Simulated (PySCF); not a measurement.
Give a PBE0-D3(BJ)/def2-SVP geometry of [PdH(CO)3]- (`[H][Pd-](<-[C-]#[O+])(<-[C-]#[O+])<-[C-]#[O+]`). (Charge -1 and singlet state.)

Z-matrix in Å and degrees, rows numbered from 1:
```
Pd
H   1  1.6769
C   1  1.9412  2   98.00
O   3  1.1544  1  169.32  2    -0.80
C   1  1.9407  2   98.12  3  -119.76
O   5  1.1544  1  169.58  2    -0.05
C   1  1.9400  2   98.04  3   120.40
O   7  1.1545  1  169.67  2     0.09
```

Pd1 (palladium bonded to 3 C and H) is distorted tetrahedral (angles from 98.0° to 118.5°). All 3 C–O bonds measure 1.154 to 1.155 Å. All 3 C–Pd bonds measure 1.940 to 1.941 Å.

Level of theory: PBE0-D3(BJ)/def2-SVP geometry optimisation, gas phase, def2 core potentials past Kr in PySCF 2.14.0.

Point group: C3v (tolerance 0.08 Å). Stationary, but not proved a minimum. The geometry's basis has no diffuse functions, a weakness for an anion.

Time: 92 s of wall time; peak memory 0.49 GiB. Hardware: one thread, Intel Xeon Platinum 8488C (x86_64), no GPU (shared host). This is the geometry optimisation.
